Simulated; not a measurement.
Reactions of `B[SiH](F)Br`.

Calculated with an electronic-structure code (gas phase, PBE0-D4/def2-TZVP geometries, no zero-point term in ΔE). CBS: MP2 limit from def2 TZ/QZ plus the TZ coupled-cluster correction, frozen cores. This one scheme is used for every species. Functionals use def2-TZVPP. Open shells (•) are unrestricted, without spin–orbit coupling. For Br, Se outer-core shells are correlated without core-valence functions, which leaves a few kJ/mol of doubt a bond. Scalar relativity is left out up to krypton. One conformer a species, not always the lowest. Close contacts that the SMILES don't draw, and that count in the energies: Br···B 2.66 Å in `B[SiH](F)Br`; Se···B 2.25 Å in `B[SiH](F)[SeH]`.

| reaction | CCSD(T)/CBS(def2) (kJ/mol) |
| --- | --- |
| `B[SiH](F)Br` + `O=CO` → `O=CO[SiH](F)Br` + BH₃ | -112 |
| `B[SiH](F)Br` + CH₃OH → `B[SiH](F)OC` + HBr | -9 |
| `B[SiH](F)Br` + `N[SiH3]` → `F[SiH](Br)N[SiH3]` + BH₃ | ? |
| `B[SiH](F)Br` + H₂ → `B[SiH2]F` + HBr | 83 |
| `B[SiH](F)Br` → `BF` + `[SiH]Br` | 161 |
| `B[SiH](F)Br` + H₂Se → `B[SiH](F)[SeH]` + HBr | 16 |
| `B[SiH](F)Br` + HCl → `B[SiH](F)Cl` + HBr | ? |
| `B[SiH](F)Br` → `F[Si]Br` + BH₃ | ? |
| `B[SiH](F)Br` → `[BH2]`• + `F[SiH]Br`• | 383 |
| `B[SiH](F)Br` + NH₃ → `N[SiH](F)Br` + BH₃ | -91 |

**Question.** Fill in the missing values. (Best estimate.)

**Answer.** The program gave: `B[SiH](F)Br` + `N[SiH3]` → `F[SiH](Br)N[SiH3]` + BH₃: -104.9 kJ/mol; `B[SiH](F)Br` + HCl → `B[SiH](F)Cl` + HBr: -4.4 kJ/mol; `B[SiH](F)Br` → `F[Si]Br` + BH₃: +125.0 kJ/mol.

Largest T1 diagnostic: 0.016, for `O=CO`.

Wall times of runs on species here (2 to 11 atoms): PBE0-D4/def2-TZVPP single point (22 runs), 0.05 to 4.5 s each; PBE0-D4/def2-TZVP vibrational analysis (19 runs), 0.15 s to 2.3 min each. They ran on 2 to 4 threads of various AMD EPYC, Arm Neoverse and Intel Xeon processors (where recorded). Some hosts were shared with other jobs. The program was a development build.
